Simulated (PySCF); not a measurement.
PySCF input for C3H2F2O2, SMILES C=C1OC(F)(F)O1, ωB97X/def2-TZVP. Geometry optimised at TPSSh-D3(BJ)/def2-SVP. The structure was generated by enumeration, and PubChem lists no compound with its InChIKey, so it may never have been made.

```python
import numpy as np
from pyscf import gto, scf, dft, lo
from pyscf.data import radii
from pyscf.prop.polarizability import rks as pol

mol = gto.M(
    atom='''
    C    -0.00000000    0.00000000    2.49029870
    C    -0.00000000   -0.00000000    1.16782959
    O    -1.01776325    0.00000001    0.22633795
    C     0.00000000   -0.00000000   -0.73334631
    F    -0.00000001   -1.07280285   -1.51268647
    F     0.00000001    1.07280286   -1.51268646
    O     1.01776325   -0.00000001    0.22633795
    H    -0.94578624    0.00000000    3.02912860
    H     0.94578624   -0.00000001    3.02912860
    ''',
    basis='def2-TZVP',
    charge=0,
    spin=0,
    symmetry=True,
    max_memory=1600,
    verbose=4,
)
mf = dft.RKS(mol, xc='wb97x').density_fit(auxbasis='def2-universal-jkfit')
mf.grids.level = 3
mf.conv_tol = 1e-10
mf.max_cycle = 100
mf.kernel()
mf.analyze()

# [left out here: the lines that compute and print the populations, bond orders and multipoles]
```

Program output:

```
[...]
MO #188 (B1 #48), energy= 6.50427878085485 occ= 0
MO #189 (A2 #24), energy= 6.62593436001209 occ= 0
MO #190 (B2 #44), energy= 6.73657321237067 occ= 0
MO #191 (A1 #75), energy= 6.77376841162539 occ= 0
MO #192 (A2 #25), energy= 6.77520532391475 occ= 0
MO #193 (B2 #45), energy= 6.85788533164341 occ= 0
MO #194 (B1 #49), energy= 6.86292575128616 occ= 0
MO #195 (A2 #26), energy= 6.91697504741987 occ= 0
MO #196 (B2 #46), energy= 6.92298566608509 occ= 0
MO #197 (B1 #50), energy= 6.92524688349074 occ= 0
MO #198 (A1 #76), energy= 6.93087782998424 occ= 0
MO #199 (B1 #51), energy= 6.97998196828249 occ= 0
MO #200 (B2 #47), energy= 7.00618976584071 occ= 0
MO #201 (A2 #27), energy= 7.04384618592326 occ= 0
MO #202 (A1 #77), energy= 7.05102711595569 occ= 0
MO #203 (A1 #78), energy= 7.1618546127111 occ= 0
MO #204 (B1 #52), energy= 7.17708840351191 occ= 0
MO #205 (A1 #79), energy= 7.25550442570431 occ= 0
MO #206 (B1 #53), energy= 7.29770371819119 occ= 0
MO #207 (A1 #80), energy= 7.29945771205439 occ= 0
MO #208 (B1 #54), energy= 7.3999058916249 occ= 0
MO #209 (B2 #48), energy= 7.48232322178663 occ= 0
MO #210 (A2 #28), energy= 7.56449445866653 occ= 0
MO #211 (A1 #81), energy= 7.62839814411856 occ= 0
MO #212 (B2 #49), energy= 7.72176972289823 occ= 0
MO #213 (A2 #29), energy= 8.38242709028899 occ= 0
MO #214 (B2 #50), energy= 8.44751863037219 occ= 0
MO #215 (A1 #82), energy= 8.47363744280922 occ= 0
MO #216 (B1 #55), energy= 8.55600909279296 occ= 0
MO #217 (B2 #51), energy= 8.83839308294441 occ= 0
MO #218 (B1 #56), energy= 8.85740844676079 occ= 0
MO #219 (A2 #30), energy= 8.92973011163281 occ= 0
MO #220 (A1 #83), energy= 9.01655431452076 occ= 0
MO #221 (B2 #52), energy= 9.04577858209131 occ= 0
MO #222 (A1 #84), energy= 9.17439766256043 occ= 0
MO #223 (A1 #85), energy= 22.4463766393773 occ= 0
MO #224 (A1 #86), energy= 22.9348453758593 occ= 0
MO #225 (A1 #87), energy= 23.3276782702664 occ= 0
MO #226 (B1 #57), energy= 44.0187166067596 occ= 0
MO #227 (A1 #88), energy= 44.0705022710687 occ= 0
MO #228 (B2 #53), energy= 57.1290557847306 occ= 0
MO #229 (A1 #89), energy= 57.209525806372 occ= 0
 ** Mulliken pop on meta-lowdin orthogonal AOs  **
 ** Mulliken pop  **
pop of  0 C 1s            1.99990
pop of  0 C 2s            0.99743
pop of  0 C 3s            0.00392
pop of  0 C 4s            0.00099
pop of  0 C 5s            0.00012
pop of  0 C 2px           1.14175
pop of  0 C 2py           1.15782
pop of  0 C 2pz           1.04363
pop of  0 C 3px           0.00475
pop of  0 C 3py           0.00507
pop of  0 C 3pz           0.00744
pop of  0 C 4px           0.00056
pop of  0 C 4py           0.00019
pop of  0 C 4pz           0.00148
pop of  0 C 3dxy          0.00007
pop of  0 C 3dyz          0.00147
pop of  0 C 3dz^2         0.00328
pop of  0 C 3dxz          0.00088
pop of  0 C 3dx2-y2       0.00214
pop of  0 C 4dxy          0.00003
pop of  0 C 4dyz          0.00018
pop of  0 C 4dz^2         0.00003
pop of  0 C 4dxz          0.00063
pop of  0 C 4dx2-y2       0.00003
pop of  0 C 4f-3          0.00018
pop of  0 C 4f-2          0.00004
pop of  0 C 4f-1          0.00033
pop of  0 C 4f+0          0.00092
pop of  0 C 4f+1          0.00024
pop of  0 C 4f+2          0.00063
pop of  0 C 4f+3          0.00047
pop of  1 C 1s            1.99992
pop of  1 C 2s            0.89196
pop of  1 C 3s            0.00783
pop of  1 C 4s            0.00058
pop of  1 C 5s            0.00020
pop of  1 C 2px           0.68933
pop of  1 C 2py           1.00877
pop of  1 C 2pz           0.94121
pop of  1 C 3px           0.01208
pop of  1 C 3py           0.00233
pop of  1 C 3pz           0.00585
pop of  1 C 4px           0.00032
pop of  1 C 4py           0.00074
pop of  1 C 4pz           0.00096
pop of  1 C 3dxy          0.00346
pop of  1 C 3dyz          0.00667
pop of  1 C 3dz^2         0.00412
pop of  1 C 3dxz          0.00186
pop of  1 C 3dx2-y2       0.00144
pop of  1 C 4dxy          0.00001
pop of  1 C 4dyz          0.00015
pop of  1 C 4dz^2         0.00031
pop of  1 C 4dxz          0.00108
pop of  1 C 4dx2-y2       0.00050
pop of  1 C 4f-3          0.00016
pop of  1 C 4f-2          0.00024
pop of  1 C 4f-1          0.00113
pop of  1 C 4f+0          0.00222
pop of  1 C 4f+1          0.00077
pop of  1 C 4f+2          0.00066
pop of  1 C 4f+3          0.00018
pop of  2 O 1s            1.99995
pop of  2 O 2s            1.65295
pop of  2 O 3s            0.00477
pop of  2 O 4s            0.00101
pop of  2 O 5s            0.00004
pop of  2 O 2px           1.57796
pop of  2 O 2py           1.82401
pop of  2 O 2pz           1.26385
pop of  2 O 3px           0.00155
pop of  2 O 3py           0.00401
pop of  2 O 3pz           0.00813
pop of  2 O 4px           0.00060
pop of  2 O 4py           0.00056
pop of  2 O 4pz           0.00021
pop of  2 O 3dxy          0.00411
pop of  2 O 3dyz          0.00028
pop of  2 O 3dz^2         0.00063
pop of  2 O 3dxz          0.00559
pop of  2 O 3dx2-y2       0.00613
pop of  2 O 4dxy          0.00031
pop of  2 O 4dyz          0.00010
pop of  2 O 4dz^2         0.00008
pop of  2 O 4dxz          0.00018
pop of  2 O 4dx2-y2       0.00066
pop of  2 O 4f-3          0.00016
pop of  2 O 4f-2          0.00001
pop of  2 O 4f-1          0.00009
pop of  2 O 4f+0          0.00005
pop of  2 O 4f+1          0.00025
pop of  2 O 4f+2          0.00011
pop of  2 O 4f+3          0.00022
pop of  3 C 1s            1.99993
pop of  3 C 2s            0.81487
pop of  3 C 3s            0.01364
pop of  3 C 4s            0.00042
pop of  3 C 5s            0.00018
pop of  3 C 2px           0.77195
pop of  3 C 2py           0.70986
pop of  3 C 2pz           0.72918
pop of  3 C 3px           0.01634
pop of  3 C 3py           0.01592
pop of  3 C 3pz           0.01249
pop of  3 C 4px           0.00031
pop of  3 C 4py           0.00148
pop of  3 C 4pz           0.00078
pop of  3 C 3dxy          0.00677
pop of  3 C 3dyz          0.00627
pop of  3 C 3dz^2         0.00558
pop of  3 C 3dxz          0.00588
pop of  3 C 3dx2-y2       0.00426
pop of  3 C 4dxy          0.00010
pop of  3 C 4dyz          0.00084
pop of  3 C 4dz^2         0.00057
pop of  3 C 4dxz          0.00047
pop of  3 C 4dx2-y2       0.00074
pop of  3 C 4f-3          0.00027
pop of  3 C 4f-2          0.00085
pop of  3 C 4f-1          0.00110
pop of  3 C 4f+0          0.00046
pop of  3 C 4f+1          0.00044
pop of  3 C 4f+2          0.00164
pop of  3 C 4f+3          0.00013
pop of  4 F 1s            1.99997
pop of  4 F 2s            1.82775
pop of  4 F 3s            0.00549
pop of  4 F 4s            0.00096
pop of  4 F 5s            0.00005
pop of  4 F 2px           1.92415
pop of  4 F 2py           1.67236
pop of  4 F 2pz           1.79715
pop of  4 F 3px           0.00348
pop of  4 F 3py           0.00267
pop of  4 F 3pz           0.00328
pop of  4 F 4px           0.00024
pop of  4 F 4py           0.00042
pop of  4 F 4pz           0.00039
pop of  4 F 3dxy          0.00127
pop of  4 F 3dyz          0.00414
pop of  4 F 3dz^2         0.00129
pop of  4 F 3dxz          0.00066
pop of  4 F 3dx2-y2       0.00227
pop of  4 F 4dxy          0.00015
pop of  4 F 4dyz          0.00051
pop of  4 F 4dz^2         0.00017
pop of  4 F 4dxz          0.00009
pop of  4 F 4dx2-y2       0.00029
pop of  4 F 4f-3          0.00007
pop of  4 F 4f-2          0.00006
pop of  4 F 4f-1          0.00011
pop of  4 F 4f+0          0.00006
pop of  4 F 4f+1          0.00001
pop of  4 F 4f+2          0.00017
pop of  4 F 4f+3          0.00004
pop of  5 F 1s            1.99997
pop of  5 F 2s            1.82775
pop of  5 F 3s            0.00549
pop of  5 F 4s            0.00096
pop of  5 F 5s            0.00005
pop of  5 F 2px           1.92415
pop of  5 F 2py           1.67236
pop of  5 F 2pz           1.79715
pop of  5 F 3px           0.00348
pop of  5 F 3py           0.00267
pop of  5 F 3pz           0.00328
pop of  5 F 4px           0.00024
pop of  5 F 4py           0.00042
pop of  5 F 4pz           0.00039
pop of  5 F 3dxy          0.00127
pop of  5 F 3dyz          0.00414
pop of  5 F 3dz^2         0.00129
pop of  5 F 3dxz          0.00066
pop of  5 F 3dx2-y2       0.00227
pop of  5 F 4dxy          0.00015
pop of  5 F 4dyz          0.00051
pop of  5 F 4dz^2         0.00017
pop of  5 F 4dxz          0.00009
pop of  5 F 4dx2-y2       0.00029
pop of  5 F 4f-3          0.00007
pop of  5 F 4f-2          0.00006
pop of  5 F 4f-1          0.00011
pop of  5 F 4f+0          0.00006
pop of  5 F 4f+1          0.00001
pop of  5 F 4f+2          0.00017
pop of  5 F 4f+3          0.00004
pop of  6 O 1s            1.99995
pop of  6 O 2s            1.65295
pop of  6 O 3s            0.00477
pop of  6 O 4s            0.00101
pop of  6 O 5s            0.00004
pop of  6 O 2px           1.57796
pop of  6 O 2py           1.82401
pop of  6 O 2pz           1.26385
pop of  6 O 3px           0.00155
pop of  6 O 3py           0.00401
pop of  6 O 3pz           0.00813
pop of  6 O 4px           0.00060
pop of  6 O 4py           0.00056
pop of  6 O 4pz           0.00021
pop of  6 O 3dxy          0.00411
pop of  6 O 3dyz          0.00028
pop of  6 O 3dz^2         0.00063
pop of  6 O 3dxz          0.00559
pop of  6 O 3dx2-y2       0.00613
pop of  6 O 4dxy          0.00031
pop of  6 O 4dyz          0.00010
pop of  6 O 4dz^2         0.00008
pop of  6 O 4dxz          0.00018
pop of  6 O 4dx2-y2       0.00066
pop of  6 O 4f-3          0.00016
pop of  6 O 4f-2          0.00001
pop of  6 O 4f-1          0.00009
pop of  6 O 4f+0          0.00005
pop of  6 O 4f+1          0.00025
pop of  6 O 4f+2          0.00011
pop of  6 O 4f+3          0.00022
pop of  7 H 1s            0.83842
pop of  7 H 2s            0.00583
pop of  7 H 3s            0.00267
pop of  7 H 2px           0.00061
pop of  7 H 2py           0.00023
pop of  7 H 2pz           0.00031
pop of  8 H 1s            0.83842
pop of  8 H 2s            0.00583
pop of  8 H 3s            0.00267
pop of  8 H 2px           0.00061
pop of  8 H 2py           0.00023
pop of  8 H 2pz           0.00031
 [note: PySCF takes these on meta-Lowdin orbitals]
 ** Mulliken atomic charges  **
charge of    0C =     -0.37660
charge of    1C =      0.41300
charge of    2O =     -0.35858
charge of    3C =      0.87627
charge of    4F =     -0.24970
charge of    5F =     -0.24970
charge of    6O =     -0.35858
charge of    7H =      0.15195
charge of    8H =      0.15195
Dipole moment(X, Y, Z, Debye): -0.00000, -0.00000,  1.27486
Mulliken charges [-0.3015  0.2792 -0.2849  0.5516 -0.1449 -0.1449 -0.2849  0.1652  0.1652] spin [0. 0. 0. 0. 0. 0. 0. 0. 0.]
lowdin charges [-0.2219 -0.3537  0.2718 -0.7102  0.2271  0.2271  0.2718  0.144   0.144 ] spin [0. 0. 0. 0. 0. 0. 0. 0. 0.]
meta_lowdin charges [-0.3766  0.413  -0.3586  0.8763 -0.2497 -0.2497 -0.3586  0.1519  0.1519] spin [0. 0. 0. 0. 0. 0. 0. 0. 0.]
IAO charges [-0.4333  0.4247 -0.3752  0.9185 -0.2615 -0.2615 -0.3752  0.1818  0.1818] spin [0. 0. 0. 0. 0. 0. 0. 0. 0.]
bond order C1-C2: Mayer 1.793, Wiberg (Lowdin) 2.144
bond order C1-O3: Mayer 0.023, Wiberg (Lowdin) 0.153
bond order C2-O3: Mayer 1.030, Wiberg (Lowdin) 1.446
bond order C2-C4: Mayer 0.060, Wiberg (Lowdin) 0.444
bond order O3-C4: Mayer 1.072, Wiberg (Lowdin) 1.434
bond order C4-F5: Mayer 1.185, Wiberg (Lowdin) 1.816
bond order C4-F6: Mayer 1.185, Wiberg (Lowdin) 1.816
bond order C1-O7: Mayer 0.023, Wiberg (Lowdin) 0.153
bond order C2-O7: Mayer 1.030, Wiberg (Lowdin) 1.446
bond order O3-O7: Mayer 0.017, Wiberg (Lowdin) 0.165
bond order C4-O7: Mayer 1.072, Wiberg (Lowdin) 1.434
bond order C1-H8: Mayer 0.956, Wiberg (Lowdin) 0.873
bond order C2-H8: Mayer 0.002, Wiberg (Lowdin) 0.136
bond order C1-H9: Mayer 0.956, Wiberg (Lowdin) 0.873
bond order C2-H9: Mayer 0.002, Wiberg (Lowdin) 0.136
dipole / D [-0.     -0.      1.2749] traceless quadrupole (Buckingham) / D A [[-1.69    0.      0.    ]
 [ 0.     -3.5331 -0.    ]
 [ 0.     -0.      5.2231]]
ESP charges [-0.8015  0.5046 -0.3318  0.7109 -0.1759 -0.1759 -0.3318  0.3006  0.3006]
Isotropic polarizability 42.4878014228
Polarizability anisotropy 29.3197638315
```

The calculation finished and met its thresholds.

Cost: roughly 90 core-seconds.
